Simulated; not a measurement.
Series: paddlewheels M2(formate)4. Gas-phase values, no solvent. Each species was relaxed from one start; no search for lower structures was made at this level. Multiplicities of some members were assumed. In the def2 sets, heavy atoms carry core potentials.

These are B3LYP-D3(BJ)/def2-TZVP // r2SCAN-D4/def2-SVP in values and carry that method's errors. B3LYP has the VWN-RPA correlation part, as in Gaussian.

```
species                            HOMO–LUMO gap (eV)  vertical ionisation energy (Delta-SCF) (eV)  LUMO (eV)  dipole moment (D)
---------------------------------  ------------------  -------------------------------------------  ---------  -----------------
MoMo, multiplicity 1 (Mo2(HCO2)4)                3.50                                         7.18      -1.91               0.00
WW, multiplicity 1 (W2(HCO2)4)                   3.73                                         6.59          ?               0.00
MoW, multiplicity 1 (MoW(HCO2)4)                 3.60                                         6.84          ?               0.31
CuCu, multiplicity 3 (Cu2(HCO2)4)                   –                                            –          –                  ?
```

Question: Fill in the missing entries.

Answer: 
- WW, multiplicity 1 (W2(HCO2)4), LUMO (eV): -1.12
- MoW, multiplicity 1 (MoW(HCO2)4), LUMO (eV): -1.51
- CuCu, multiplicity 3 (Cu2(HCO2)4), dipole moment (D): 0.00
